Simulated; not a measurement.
One change: `B[CH2][GeH2][SeH]` becomes `B[CH2][GeH2][NH2]`.

PBE0-D4/def2-TZVP geometries, multiplicity 1. Each molecule was computed in one conformer, which needn't be the lowest.

Scalar relativity is left out up to krypton.

| property | `B[CH2][GeH2][SeH]` |
| --- | --- |
| LUMO energy (ωB97M-V/def2-TZVPP) / eV | 0.40 |
| HOMO–LUMO gap (B3LYP/def2-TZVPP) / eV | 5.06 |
| HOMO–LUMO gap (PBE0/def2-TZVPP) / eV | 5.51 |
| LUMO energy (B3LYP/def2-TZVPP) / eV | -1.68 |
| LUMO energy (PBE/def2-TZVPP) / eV | -2.42 |
| LUMO energy (PBE0/def2-TZVPP) / eV | -1.47 |

Give the same properties after the change, and the shifts. (Best estimate.)

The calculation gave: 
```csv
property,`B[CH2][GeH2][NH2]`,shift
LUMO energy (ωB97M-V/def2-TZVPP) / eV,0.98,0.58
HOMO–LUMO gap (B3LYP/def2-TZVPP) / eV,6.10,1.04
HOMO–LUMO gap (PBE0/def2-TZVPP) / eV,6.56,1.05
LUMO energy (B3LYP/def2-TZVPP) / eV,-1.12,0.56
LUMO energy (PBE/def2-TZVPP) / eV,-1.86,0.56
LUMO energy (PBE0/def2-TZVPP) / eV,-0.90,0.57
```

With PBE0 the HOMO falls by 0.48 eV and the LUMO rises by 0.57 eV, so the gap widens by about 1.05 eV. PBE moves the HOMO by -0.22 eV and ωB97M-V by -0.64 eV.

B3LYP here is the variant with VWN-RPA as its local correlation; programs differ in this.

Spin–orbit coupling is left out; it splits and shifts lone-pair levels of the heavy atoms by tenths of an eV.

Positive LUMOs are unbound, so they and the gaps depend on the basis.

Wall times of runs on species here (11 to 12 atoms): PBE0-D4/def2-TZVPP single point (2 runs), 3.2 to 4 s each; B97M-V/def2-TZVPP single point, 12 s; wB97M-V/def2-TZVPP single point (2 runs), 13 to 15 s each; PBE0-D4/def2-TZVP relaxation (2 runs), 25 to 69 s each; PBE0-D4/def2-TZVP vibrational analysis, 3.4 min. They ran on 4 threads of Arm Neoverse V1 or Arm Neoverse V2. The hosts were shared, so the times are rough. The program was a development build.
